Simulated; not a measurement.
Results of the Gaussian-basis code of the program.

`C[S][Sn]([Cl])([Cl])[Cl]` at its PBE0-D4/def2-TZVP geometry, where that method's forces vanish. Charge 0, multiplicity 1. Sn takes the def2 core potential.

```csv
atom,x (Å),y (Å),z (Å)
C1,-0.229,-0.997,1.342
S2,0.496,0.670,1.248
Sn3,0.276,1.008,-1.073
Cl4,1.387,-0.623,-2.273
Cl5,1.098,3.065,-1.679
Cl6,-1.928,0.857,-1.745
H7,-1.269,-0.995,1.021
H8,0.352,-1.714,0.764
H9,-0.184,-1.272,2.396
```

Question: For each bond, give half the difference of the two atoms' forces along it (eV/Å; positive pushes the atoms apart) under PBE-D4, r2SCAN-D4, B3LYP-D4, ωB97M-V in def2-TZVPP. (An estimate is asked.)

Answer: The calculation gave: 
```tsv
bond	length (Å)	PBE-D4	r2SCAN-D4	B3LYP-D4	ωB97M-V
C1–S2	1.820	0.13	0.18	0.29	0.16
C1–H7	1.089	0.10	-0.05	-0.09	-0.07
C1–H8	1.089	0.10	-0.05	-0.09	-0.07
C1–H9	1.090	0.12	-0.03	-0.10	-0.08
S2–Sn3	2.357	0.14	0.03	0.10	-0.07
Sn3–Cl4	2.309	0.23	0.08	0.20	-0.03
Sn3–Cl5	2.296	0.21	0.06	0.18	-0.01
Sn3–Cl6	2.309	0.23	0.08	0.20	-0.03
```

B3LYP here is the variant with VWN-RPA as its local correlation; programs differ in this.

Wall-clock times of runs on this molecule (9 atoms): PBE-D4/def2-TZVPP single point, 4.3 s; r2SCAN-D4/def2-TZVPP single point, 9.5 s; wB97M-V/def2-TZVPP single point, 24 s; PBE0-D4/def2-TZVP vibrational analysis, 5.5 min. They ran on 4 threads of Arm Neoverse V2. The hosts were shared, and the program was a development build.
